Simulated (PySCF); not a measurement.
Values are calculated unless marked as measured or tabulated.
# AsH2Se2O(-)

The system: AsH2Se2O(-), a small molecule (built as: end group O-); charge -1, singlet. The structure, one conformer, was relaxed in the gas phase by PBE0-D3(BJ)/def2-SVP. No frequency run checks that it is a minimum.

SMILES: [O-][As]([SeH])[SeH]

Coordinates in Å:
```
Se1    -0.400   -2.051    0.656
As2    -1.016    0.442    0.530
Se3     1.264    1.511    1.057
O4     -1.167    0.672   -1.089
H5     -0.246   -2.012   -0.805
H6      1.593    1.409   -0.372
```

Shieldings: GIAO PBE0/aug-pcSseg-2.  Core levels by delta-SCF with SCAN, aug-pcX-2 on the ionised atom and aug-pcseg-1 elsewhere, spin-free X2C; from the vacuum level, for chosen atoms.

Question: Give the NMR and core-level values of the distinct atoms.

Answer: 
| atoms | bonded to | σ (ppm) | δ (ppm) | core level (eV) |
| --- | --- | --- | --- | --- |
| Se1 | 1 As + 1 H | 1550.6 | - | - |
| As2 | 1 O + 2 Se | 574.6 | - | - |
| Se3 | 1 As + 1 H | 1554.9 | - | - |
| O4 | 1 As | -110.2 | - | 1s 530.94 |
| H5 | 1 Se | 30.14 | - | - |
| H6 | 1 Se | 30.11 | - | - |

Values are those of this one static structure; atoms that internal rotation interchanges would show their mean in an NMR spectrum.

Question: By CAM-B3LYP/def2-SVPD (TDDFT singlets, Tamm-Dancoff triplets, ionisation by delta-SCF), where does absorption start, and what does vertical ionisation take?

Answer: The lowest singlet lies at 3.74 eV (f 0.057), the strongest of the first 6 at 4.64 eV (f 0.114), the lowest triplet at 2.93 eV; vertical ionisation takes 3.68 eV.

Shieldings and excitations lack spin-orbit coupling, which matters at and next to atoms heavier than Zn. Excited states of gas-phase anions may lie above the detachment limit and hang on the basis.

The 3 runs behind this took 4.1 min in all, one thread each of Arm Neoverse V1 on a shared host, launched as `OMP_NUM_THREADS=1 python cluster_run.py task.json out`.
